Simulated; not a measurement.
Compounds of Ge with 4 ligands, in which F is traded for H. Quantity: electronic atomisation energy to ground-state atoms, in kcal/mol. No value on the same footing is at hand for n(H) = 3. Structures are relaxed separately at B3LYP-D3(BJ)/def2-TZVP. Cores are frozen in the correlated levels unless marked. Open shells are spin-unrestricted. No spin-orbit coupling. The frozen core is the preceding noble-gas configuration, with the filled d and f shells of earlier blocks. No relativistic terms. CBS(X,Y): correlation extrapolated as X^-3; Hartree-Fock from the larger set. The first level has limits of its own: it lacks core correlation, which all-electron functionals hold.

```json
[
 {"n(H)": "0", "species (SMILES)": "[F][Ge]([F])([F])[F]", "CCSD(T)/CBS(cc-pVTZ,cc-pVQZ)": "472.4", "PBE/def2-TZVPD": "467.0", "B3LYP-D3(BJ)/def2-TZVPD (unnamed code + dftd3)": "446.8"},
 {"n(H)": "1", "species (SMILES)": "[F][GeH]([F])[F]", "CCSD(T)/CBS(cc-pVTZ,cc-pVQZ)": "?", "PBE/def2-TZVPD": "?", "B3LYP-D3(BJ)/def2-TZVPD (unnamed code + dftd3)": "?"},
 {"n(H)": "2", "species (SMILES)": "[F][GeH2][F]", "CCSD(T)/CBS(cc-pVTZ,cc-pVQZ)": "385.0", "PBE/def2-TZVPD": "379.0", "B3LYP-D3(BJ)/def2-TZVPD (unnamed code + dftd3)": "373.7"},
 {"n(H)": "4", "species (SMILES)": "[GeH4] (GeH4)", "CCSD(T)/CBS(cc-pVTZ,cc-pVQZ)": "295.7", "PBE/def2-TZVPD": "287.0", "B3LYP-D3(BJ)/def2-TZVPD (unnamed code + dftd3)": "295.7"}
]
```

### Question
Fit a straight line through the known rows at each level by least squares, predict the withheld row (n(H) = 1), and compare with the run.

### Answer

- The known rows have mean n(H) = 2 and Σ(n(H) - mean)² = 8.
- CCSD(T)/CBS(cc-pVTZ,cc-pVQZ): mean 384.367, Σ(n(H) - mean)(y - mean) = -353.400, slope -44.175 kcal/mol a step; the line gives 384.367 + (-44.175)×(1 - 2) = 428.5; the run gives 431.4, +2.9 from the line, whose largest residual on the known rows is 0.6.
- PBE/def2-TZVPD: mean 377.667, Σ(n(H) - mean)(y - mean) = -360.000, slope -45.000 kcal/mol a step; the line gives 377.667 + (-45.000)×(1 - 2) = 422.7; the run gives 426.2, +3.5 from the line, whose largest residual on the known rows is 1.3.
- B3LYP-D3(BJ)/def2-TZVPD: mean 372.067, Σ(n(H) - mean)(y - mean) = -302.200, slope -37.775 kcal/mol a step; the line gives 372.067 + (-37.775)×(1 - 2) = 409.8; the run gives 413.4, +3.6 from the line, whose largest residual on the known rows is 1.6.
- PBE minus the first level along the series: -5.4, -5.2, -6.0, -8.7 kcal/mol.
